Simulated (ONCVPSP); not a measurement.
## Transferability test, ONCV potential for U (Z = 92)

```
Element                 : U
Generator               : ONCVPSP 4.0.1
Type                    : optimised norm-conserving Vanderbilt (ONCV)
Functional              : PBE
Relativity              : non-relativistic
Frozen core             : [Xe] 4f14 5d10
Valence charge          : 14
Reference configuration : 5f3 6s2 6p6 6d1 7s2
Partial waves           : 6s+7s: rc 2.70 bohr, ncon 4, nbas 7, qcut 4.8 1/bohr, 2 projectors; 6p: rc 2.35 bohr, ncon 4, nbas 7, qcut 6.9 1/bohr, 1 projector; 6d: rc 2.85 bohr, ncon 3, nbas 6, qcut 3.1 1/bohr, 2 projectors, debl 3.1 Ha; 5f: rc 1.85 bohr, ncon 3, nbas 8, qcut 10.5 1/bohr, local
Local potential         : the f channel
Core correction         : Teter function fitted to the true core (icmod 2), fcfact 0.5
```

Energies are relative to the spin-unpolarised reference configuration 5f3 6s2 6p6 6d1 7s2; without spin polarisation the order of configurations can differ from experiment. Not all tests gave a result: 1 of 4 tests not solved or not reliable.

```tsv
valence configuration	charge	ΔE all-electron (eV)	error AE − PS (meV)
5f3 6s2 6p6 6d1 7s1	+1	5.603	-0.3
5f3 6s2 6p6 6d1 7s0	+2	15.870	-2.2
5f3 6s2 6p6 6d0 7s0	+3	34.981	+3.9
```

Note: ghosts flagged at negative energy: s at -200.2 eV, p at -89.1 eV; GHOST(+) flagged for d at 111.1 eV. A true bound ghost makes a file unfit for plane-wave use.

The ONCVPSP run behind this took 5.9 s (wall time) on one thread (processor not recorded).
